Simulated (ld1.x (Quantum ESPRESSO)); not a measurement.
**Fr: TM pseudisation with PBE, fully relativistic reference atom.**

francium, norm-conserving Troullier–Martins (Kleinman–Bylander form), made with ld1.x (Quantum ESPRESSO) 7.5 (PBE, fully relativistic). Core [Xe] 4f14 5d10, reference 6s2 6p6 7s1 7p0. Waves: 6s (bound): rc 2.50 bohr; 6p (bound): rc 2.95 bohr; 6d channel at 0.05 Ry: rc 3.15 bohr. Local part: the d channel. Core correction: a·sin(br)/r model core inside 1.80 bohr.

Open shells are filled in proportion to 2j + 1 (rel_dist='average').

Occupied shells without a wave of their own: 7s. They enter only through the test configuration that unscreens the potential, and ld1.x also counts them in the model core charge.

Poles of the logarithmic derivatives, all-electron (AE) and pseudo (PS). s: poles at -2.0, 2.5 (AE) and -2.0, 1.6 (PS) Ry. p1/2: poles at -0.9, 3.4 (AE) and -0.9, 3.2 (PS) Ry. p3/2: poles at -0.5, 4.1 (AE) and -0.5, 3.4 (PS) Ry. d3/2: poles at 1.2 (AE) and 1.2 (PS) Ry. d5/2: poles at 1.3 (AE) and 1.2 (PS) Ry. Test radius 3.41 bohr.

- Cutoffs needed: 21 Ry and 30 Ry (the cutoffs (Ry, on a coarse ladder) from which the occupation-weighted sum of valence levels, in a spherical-Bessel basis at the reference potential, stays within 10 and 1 mRy of its value at 400 Ry)
- Ghost test: no extra level below or beside the all-electron valence levels (s, p1/2, p3/2, d3/2, d5/2, f tested) (spherical-Bessel basis up to 400 Ry, 20 bohr box)
- Largest excitation error: -342 meV (all-electron minus pseudo) for 6s2 6p6 7s0 7p0, out of 5 test configurations

ld1.x takes every shell without a wave as core, so the model core holds the 7s electrons as well and exchange and correlation see them twice. This cancels in the reference configuration, but the file is broken for other ones, and its errors say nothing about a proper core correction.

Timing: the run behind this took 3.9 s of wall time on one thread (processor not recorded).
